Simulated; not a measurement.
Results of a calculation; reference values are marked as such.
La43+, configuration [Ne] 3s2 3p2 (the NIST ground configuration). Level of theory: Dirac Kohn-Sham, BLYP, spin-unpolarised, spherical densities, point nucleus; open shells fill j = l - 1/2 first (a radial shooting solver on a logarithmic mesh with Libxc functionals).

Radial electron density D(r) = 4 pi r^2 rho(r):

r (bohr),D(r) (e/bohr)
0.001097,3.078
0.001227,3.717
0.001362,4.422
0.001523,5.322
0.00169,6.308
0.00189,7.558
0.002097,8.918
0.002346,10.63
0.002624,12.62
0.002911,14.75
0.003256,17.39
0.003613,20.17
0.004042,23.54
0.004485,27.04
0.005016,31.20
0.005566,35.40
0.006225,40.26
0.006963,45.38
0.007726,50.28
0.008642,55.57
0.009589,60.33
0.01073,65.10
0.0119,68.98
0.01331,72.34
0.01477,74.50
0.01652,75.65
0.01848,75.49
0.0205,74.23
0.02293,71.91
0.02545,69.21
0.02846,66.27
0.03158,64.10
0.03533,63.04
0.0392,63.70
0.04384,66.43
0.04904,71.06
0.05441,76.39
0.06086,82.08
0.06753,85.97
0.07554,87.20
0.08382,84.63
0.09375,77.60
0.104,67.77
0.1164,55.28
0.1301,43.06
0.1444,33.84
0.1615,27.35
0.1792,24.46
0.2005,23.50
0.2224,22.99
0.2488,21.34
0.2761,18.25
0.3088,13.69
0.3454,8.910
0.3832,5.205
0.4286,2.479
0.4756,1.056
0.532,0.3476
0.5903,0.1021
0.6603,0.02183
0.7326,0.004131
0.8195,0.0005085

D(r) has 2 maxima, at r = 0.0172, 0.0743 bohr, and minima at 0.0359 bohr, inside which lie 2.10 electrons.

Timing: the calculation behind this took 0.05 s of wall time on one thread (processor not recorded).
